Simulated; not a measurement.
Molecule: BeCl, net charge 1, singlet state. 
Geometry from a B3LYP-D3(BJ)/def2-TZVP optimisation:
```
Be
Cl 1 1.7275
```
Charge +1, spin multiplicity 1.

Wanted: vertical triplet-singlet gap (E(triplet) - E(singlet); each state is the SCF solution reached for its spin), in eV. Frozen core in correlated methods unless marked; unrestricted references for open shells; no spin-orbit coupling. No relativistic terms. Basis-set limits of correlation are two-point, X^-3; Hartree-Fock from the larger set.

```tsv
level	program	vertical triplet-singlet gap (eV)
HF/def2-QZVPPD	unnamed code	3.03
PBE0/def2-TZVPD	unnamed code	4.07
wB97X-V/def2-TZVPD	unnamed code	4.20
RI-MP2/def2-TZVPPD	unnamed code	4.21
RI-MP2/CBS(def2-TZVPPD,def2-QZVPPD)	unnamed code	4.40
```

Question: Estimate the value at CCSD(T)/CBS(def2-TZVPPD,def2-QZVPPD) as computed with an electronic-structure code.

Answer: 4.28 eV
